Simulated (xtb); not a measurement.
Here is a job for xtb on silicon monosulfide in a triplet state. This is an excited state (the ground state is a singlet), and the run spreads its electrons over fractionally occupied frontier levels.
```
$ xtb mol.xyz --gfn 2 --uhf 2 --opt vtight --json

# file mol.xyz
2

Si     0.94276378    -0.04674641    -0.00802147
S     -0.97384135    -0.03261159     0.00674962
```

Task: What does this run give for the total energy at the end of the optimisation, dipole moment?

Result: 
```
Property                                         Result
-------------------------------------------  ----------
total energy at the end of the optimisation  -4.8621 Eh
dipole moment                                    3.40 D
```
